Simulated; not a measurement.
Input (B3LYP-D3(BJ)/def2-TZVP):

Input:
```yaml
crystal:
  periodic: [false, false, false]
  atoms:
    - {symbol: In, position_ang: [0.81474961, 0.36302388, 0.93710389]}
    - {symbol: O, position_ang: [1.48529961, 0.56330998, -1.15225453]}
    - {symbol: H, position_ang: [0.73840920, 0.24140853, -1.65466484]}
    - {symbol: O, position_ang: [-1.23616049, -0.48999881, 0.53886247]}
    - {symbol: H, position_ang: [-1.75925664, -0.67115379, 1.31900607]}
basis:
  gaussian:
    orbitals: def2-TZVP
hamiltonian:
  xc: b3lyp
  dispersion: d3bj
total_charge: -1
relax: {f_tol: 0.002, max_steps: 150}
```

End of the output:

```
relax step   6: F+E_penalty+E_count = -9306.97015536 eV  Δ(F+E_penalty+E_count) = -9.604e-6 eV  max|allowed force component| = 1.648e-3 eV/Å  Δτ_max = 0.0034 Å  (33 SCF iters, accepted)
integrals: 0.04 GiB planned
855 factors; their error is unknown
mean field: 0.39 GiB planned
mean field evaluation 64: about -9306.7911 eV, gradient 1.8e0 eV
mean field -9306.84459060 eV, -342.0202302986 hartree, gradient 2.2e-5 eV, S^2 0.000000; 1 other end points of the search recorded, 0 dependent functions left out
the calculation of the forces begins
reference -9306.84483380 eV, -342.0202392362 hartree; 20, 20 occupied and 104, 104 virtual orbitals, 855 factors
Total energy: -9306.97039857 eV, -342.0248536562 hartree
Atom 0 at     0.805863     0.361241     0.979942 Å, force     0.001575     0.000597    -0.001347 eV/Å
Atom 1 at     1.370415     0.519396    -1.064265 Å, force    -0.000307    -0.000073     0.001648 eV/Å
Atom 2 at     0.597588     0.187360    -1.538612 Å, force    -0.000200    -0.000068     0.000136 eV/Å
Atom 3 at    -1.113023    -0.441858     0.404882 Å, force    -0.000798    -0.000371    -0.000856 eV/Å
Atom 4 at    -1.617802    -0.619549     1.206106 Å, force    -0.000271    -0.000086     0.000419 eV/Å
Dipole moment:    -0.078721    -0.013470     0.528727 e Å
```
